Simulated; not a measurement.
Po I, 84 electrons, occupied as [Xe] 4f14 5d8 6s2 6p6 (not the ground configuration). Calculated with a radial shooting solver on a logarithmic mesh with Libxc functionals: Dirac Kohn-Sham, LDA (Slater exchange, Perdew-Wang correlation), spin-unpolarised, spherical densities, finite nucleus; open shells fill j = l - 1/2 first; Fermi nuclear charge, rms radius 5.5628 fm.

Spin-orbit splittings of the eigenvalues, e(l+1/2) - e(l-1/2), with zeta = 2 splitting/(2l+1) and mean radii in bohr:

| shell | occ. | splitting (eV) | zeta (eV) | <r> j=l-1/2 | <r> j=l+1/2 |
|---|---|---|---|---|---|
| 2p | 6 | 2453 | 1636 | 0.05293 | 0.06210 |
| 3p | 6 | 551.1 | 367.4 | 0.1588 | 0.1755 |
| 3d | 10 | 116.5 | 46.60 | 0.1521 | 0.1572 |
| 4p | 6 | 137.0 | 91.35 | 0.3705 | 0.4055 |
| 4d | 10 | 25.59 | 10.23 | 0.4080 | 0.4191 |
| 4f | 14 | 5.993 | 1.712 | 0.4256 | 0.4316 |
| 5p | 6 | 27.97 | 18.64 | 0.8520 | 0.9364 |
| 5d | 8 | 3.740 | 1.496 | 1.116 | 1.151 |
| 6p | 6 | 3.221 | 2.147 | 2.317 | 2.665 |

Time and hardware: the run behind this took 0.17 s (wall time) on one thread (processor not recorded).
